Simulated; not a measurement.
Gas-phase electronic energies from the program, PBE0-D4/def2-TZVP geometries. CCSD(T)/CBS adds triple-zeta CCSD(T) − MP2 to the extrapolated MP2 energy (def2 sets, frozen cores). DFT in def2-TZVPP. B3LYP here is the variant with VWN-RPA as its local correlation; programs differ in this. For Se outer-core shells are correlated without core-valence functions, which leaves a few kJ/mol of doubt a bond. Scalar relativity is left out up to krypton. Each species was taken in one conformer, which may not be the lowest.

`C[Se]BF` + `CN1BC1` → `CCN1BC1` + `FB[SeH]`  (formal exchange of groups at a C–Se bond)

`C[Se]BF`:

```xyz
8

C     0.606   -1.114   -0.352
Se   -1.204   -0.470   -0.013
B    -0.782    1.351    0.431
F    -1.762    2.182    0.741
H     1.309   -0.300   -0.189
H     0.818   -1.933    0.331
H     0.667   -1.460   -1.381
H     0.350    1.744    0.431
```

`CN1BC1`:

Z-matrix (Å, degrees):
```
C
N 1 1.421
H 1 1.095 2 110.8
H 1 1.095 2 110.8 3 119.7
H 1 1.092 2 109.9 3 -120.2
B 2 1.340 1 158.4 3 119.9
C 2 1.465 1 134.1 3 -59.8
H 6 1.184 2 144.8 1 0.2
H 7 1.092 2 116.4 1 -69.0
H 7 1.092 2 116.4 1 68.8
```

`CCN1BC1`:

Z-matrix (Å, degrees):
```
C
C 1 1.514
H 1 1.092 2 110.8
H 1 1.092 2 110.5 3 120.0
H 1 1.092 2 110.8 3 -119.9
N 2 1.426 1 111.4 3 60.0
H 2 1.097 1 110.5 3 -61.3
H 2 1.098 1 110.5 3 -178.8
C 6 1.463 2 134.8 1 180.0
B 6 1.341 2 157.6 1 0.0
H 9 1.092 6 116.4 2 -68.9
H 9 1.092 6 116.4 2 68.9
H 10 1.184 6 145.0 2 -0.0
```

`FB[SeH]`:

Cartesian coordinates in Å:
```
F -1.376 1.136 -0.443
B -0.566 0.138 -0.143
Se 1.288 0.552 0.223
H -0.987 -0.977 -0.105
H 1.641 -0.850 0.468
```

(1) Is it downhill or uphill in electronic energy at CCSD(T)/CBS, and by how much? (An estimate is asked.)

(2) What do these levels give: PBE-D4, ωB97X-V, B2PLYP, PBE, PBE0, B3LYP, HF/def2-TZVPP, SCS-MP2/def2-TZVPP, CCSD/def2-TZVPP, HF/def2-QZVPP, SCS-MP2/def2-QZVPP, CCSD/CBS(def2)? (Estimate.)

Largest T1 diagnostic among the species: 0.013.

## Answers

(1) The program gave: Downhill: ΔE = -11.0 kJ/mol.

(2) The program gave: PBE-D4 -7.0, ωB97X-V -11.8, B2PLYP -8.6, PBE -6.4, PBE0 -9.5, B3LYP -8.2, HF/def2-TZVPP -15.0, SCS-MP2/def2-TZVPP -9.1, CCSD/def2-TZVPP -12.0, HF/def2-QZVPP -15.0, SCS-MP2/def2-QZVPP -9.3, CCSD/CBS(def2) -12.4 kJ/mol.

In def2-TZVPP, CCSD(T) changes the Hartree–Fock value by +4.4 kJ/mol (the triples alone add +1.4 kJ/mol) and MP2 changes it by +6.3 kJ/mol. From PBE to PBE0 (25 % exact exchange), in def2-TZVPP and without D4, ΔE moves by −3.1 kJ/mol.

Wall-clock times of runs on species here (5 to 13 atoms): PBE0-D4/def2-TZVPP single point (4 runs), 1.6 to 2.6 s each on 2 to 4 threads; PBE-D4/def2-TZVPP single point (4 runs), 1.4 to 2.3 s each on 2 to 4 threads; wB97X-V/def2-TZVPP single point (4 runs), 4.9 to 7 s each on 2 to 4 threads; MP2/def2-QZVPP single point (4 runs), 8 to 23 s each on 2 to 4 threads; CCSD(T)/def2-TZVPP single point (4 runs), 20 s to 2.1 min each on 2 to 4 threads; PBE0-D4/def2-TZVP vibrational analysis (3 runs), 41 s to 1.7 min each on 2 threads. The processor was Arm Neoverse V2 (where recorded). Some hosts were shared, so the times are rough. The program was a development build.
